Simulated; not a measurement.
F2Mn (SMILES [F][Mn][F]), sextet, geometry from GFN2-xTB (such geometries of metal compounds can be far from the true shape).

Here is a job for the program.
Input:
```yaml
crystal:
  periodic: [false, false, false]
  atoms:
    - {symbol: Mn, position_ang: [0.00978932, 0.00026683, -0.00171777]}
    - {symbol: F, position_ang: [-0.24180904, 1.28198867, -1.09896899]}
    - {symbol: F, position_ang: [0.21461649, -1.28272985, 1.10374058]}
basis:
  gaussian:
    orbitals: 3-21G.json
hamiltonian:
  xc: hse06
magnetization: {spin_polarized: true, initial_magnetization: 5}
```
The basis file holds 3-21G in the JSON format of the Basis Set Exchange.

**Question.** What is the computed number of basis functions (HSE06/3-21G run with an electronic-structure code)?

**Answer.** 47

**Question.** What is the computed total energy (HSE06/3-21G)?

**Answer.** -2687.488796 Ry

**Question.** Predict the <S^2> from HSE06/3-21G.

**Answer.** 8.763
